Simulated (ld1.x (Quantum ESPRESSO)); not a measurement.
**Pseudopotential generation for tantalum: ultrasoft, LDA (PZ), scalar-relativistic.**

tantalum, ultrasoft, made with ld1.x (Quantum ESPRESSO) 7.5 (LDA (PZ), scalar-relativistic). Core [Kr] 4d10 4f14, reference 5s2 5p6 5d3 6s1 6p1. Waves: 5s (bound): rcut 1.80, rcutus 2.30 bohr; 6s (bound): rcut 1.80, rcutus 2.30 bohr; 5p (bound): rcut 1.85, rcutus 2.45 bohr; 6p (bound): rcut 1.85, rcutus 2.45 bohr; 5d (bound): rcut 1.55, rcutus 1.75 bohr; 5d channel at 0.35 Ry: rcut 1.55, rcutus 1.75 bohr; 5f channel at -0.2 Ry: rcut 1.70, rcutus 2.05 bohr; 5f channel at 1.15 Ry: rcut 1.70, rcutus 2.05 bohr. Local part: all-electron potential smoothed inside 2.20 bohr (lloc = -1). Core correction: a·sin(br)/r model core inside 1.00 bohr. Augmentation charge: PSQ, inside the norm-conserving radii.

**Question.** Does the generator finish with these settings?

**Answer.** No. ld1.x (Quantum ESPRESSO) 7.5 stopped with "compute_chi: n is too large": near the origin the numerical χ = (ε − T − V_loc)φ did not join its small-r series within 0.05 bohr.

The calculation behind this lasted 0.1 s of wall time on one thread (processor not recorded).
